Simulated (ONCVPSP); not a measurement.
## How hard is this Ac (Z = 89) ONCV potential?

ONCVPSP 4.0.1 input, shortened (lines: element, Z, core and valence counts, functional; n l f; lmax; l rc ep ncon nbas qcut; lloc lpopt rc5 dvloc0; l nproj debl; icmod fcfact rcfact), PBEsol, scalar-relativistic:

```
  Ac 89.00   13    4  -116133      upf
    1    0    2.00
    2    0    2.00
    2    1    6.00
    3    0    2.00
    3    1    6.00
    3    2   10.00
    4    0    2.00
    4    1    6.00
    4    2   10.00
    4    3   14.00
    5    0    2.00
    5    1    6.00
    5    2   10.00
    6    0    2.00
    6    1    6.00
    6    2    1.00
    7    0    2.00
    3
    0    2.90    0.00    5    8    5.20
    1    2.70    0.00    4    7    4.00
    2    2.80    0.00    3    8    4.00
    3    3.05    0.15    4    7    4.00
    4    5    2.50    1.00
    0    2    3.10
    1    3    1.40
    2    2    4.00
    3    1    2.50
    1    0.70    0.00
```

In the f channel the program set the typed energies aside and used 0.000 Ha.

Problem. For each optimised wave give the share of its norm inside rc, the residual kinetic energy above qcut (Ha) and the cutoffs (Ha) for errors of 10, 1, 0.1 and 0.01 mHa per electron.

Solution.

| wave | norm inside rc | residual KE | 10 mHa | 1 mHa | 0.1 mHa | 0.01 mHa |
| --- | --- | --- | --- | --- | --- | --- |
| 6s | 0.983 | 5.7e-07 | 6.6 | 8.9 | 10.6 | 11.9 |
| 7s | 0.138 | 5.6e-07 | 5.2 | 8.2 | 10.2 | 11.8 |
| 6p | 0.865 | 8.4e-05 | 2.8 | 4.5 | 7.8 | 19.1 |
| p projector 2 | 0.110 | 3.2e-04 | 3.0 | 6.4 | 13.0 | 25.1 |
| p projector 3 | 0.159 | 1.9e-03 | 4.9 | 8.9 | 16.9 | 27.4 |
| 6d | 0.363 | 2.5e-06 | 2.6 | 3.7 | 4.7 | 5.8 |
| d projector 2 | 0.205 | 6.8e-03 | 7.5 | 15.1 | 43.2 | 81.0 |
| f projector 1 | 0.812 | 1.2e-02 | 8.7 | 19.9 | 42.1 | not reached |

The occupied waves need 8.9 Ha and 11 Ha for 1 and 0.1 mHa. 1 of 4 tests not solved or not reliable.

Run time: the ONCVPSP run behind this took 4.6 s of wall time on one thread (processor not recorded).
